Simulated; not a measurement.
Program: an electronic-structure code.

The input (input.yaml):

```yaml
accuracy: low
crystal:
  lattice:
    - [5.048742, 0.0, 0.0]
    - [0.0, 5.048742, 0.0]
    - [0.0, 0.0, 15.1647]
  atoms:
    - { symbol: H, position: [0.4277868, 0.0, 0.0659426] }
    - { symbol: H, position: [0.0722132, 0.0, 0.0659426] }
    - { symbol: H, position: [0.9277868, 0.0, 0.0659426] }
    - { symbol: H, position: [0.5722132, 0.0, 0.0659426] }
    - { symbol: H, position: [0.4277868, 0.5, 0.0659426] }
    - { symbol: H, position: [0.0722132, 0.5, 0.0659426] }
    - { symbol: H, position: [0.9277868, 0.5, 0.0659426] }
    - { symbol: H, position: [0.5722132, 0.5, 0.0659426] }
    - { symbol: C, position: [0.25, 0.0, 0.1077964] }
    - { symbol: C, position: [0.75, 0.0, 0.1077964] }
    - { symbol: C, position: [0.25, 0.5, 0.1077964] }
    - { symbol: C, position: [0.75, 0.5, 0.1077964] }
    - { symbol: C, position: [0.25, 0.25, 0.1666502] }
    - { symbol: C, position: [0.75, 0.25, 0.1666502] }
    - { symbol: C, position: [0.25, 0.75, 0.1666502] }
    - { symbol: C, position: [0.75, 0.75, 0.1666502] }
    - { symbol: C, position: [0.01020047, 0.23796661, 0.22147236] }
    - { symbol: C, position: [0.5014919, 0.24798547, 0.21896841] }
    - { symbol: C, position: [0.007159, 0.74903816, 0.22732125] }
    - { symbol: C, position: [0.50161352, 0.75909348, 0.22657568] }
    - { symbol: C, position: [-0.00040398, 0.01253078, 0.28408367] }
    - { symbol: C, position: [0.49404276, 0.02957999, 0.28308525] }
    - { symbol: C, position: [0.00286394, 0.48737489, 0.28170041] }
    - { symbol: C, position: [0.4957507, 0.49094664, 0.28510761] }
    - { symbol: C, position: [0.24983516, 0.05355212, 0.33979378] }
    - { symbol: C, position: [0.75434737, 0.12302279, 0.32527896] }
    - { symbol: C, position: [0.24798373, 0.44376321, 0.33778945] }
    - { symbol: C, position: [0.75146382, 0.3931526, 0.32615595] }
    - { symbol: Si, position: [0.1495476, 0.73931703, 0.4215256], spin: 1.0 }
magnetization:
  spin_polarized: true
basis:
  ecutwfc: 420.0
kpoints:
  mp_grid: { grid: [2, 2, 1] }
hamiltonian:
  xc: lda
  pseudopotentials: { kind: paw, paw: { folder: soft_1 } }
scf:
  occupations: { method: fermi_dirac, width: 0.02 }
  lower_state_search: "off"
  max_iter: 96
md:
  timestep: 0.75
  n_steps: 25
  ensemble: nvt_langevin
  temperature: 600.0
  initial_velocities: maxwell_boltzmann
  seed: 769558
  friction: 0.05
  constraints: [{ sites: [0, 1, 2, 3, 4, 5, 6, 7, 8, 9, 10, 11, 12, 13, 14, 15] }]
  temperature_schedule: [{ n_steps: 500, end_temperature: 100.0 }]
```

Launched with:

```bash
$ dft run input.yaml --threads 1 --pin off --max-ram 3072MiB --backend cpu --events-out ev --progress --plain --runs-dir out
```

**Question.** What does the program answer?

**Answer.** The program refused the input.

```
Error: invalid value for `md.temperature_schedule`: takes 500 steps (the sum of its n_steps), more than the run's md.n_steps: 25 — raise that, or shorten the schedule
```

Time and hardware: the LDA dynamics run behind this (29 atoms in its input) lasted 0.08 s of wall time on one thread of Arm Neoverse V2, with a peak memory of 0.059 GiB. The host was shared, and the program was a development build.
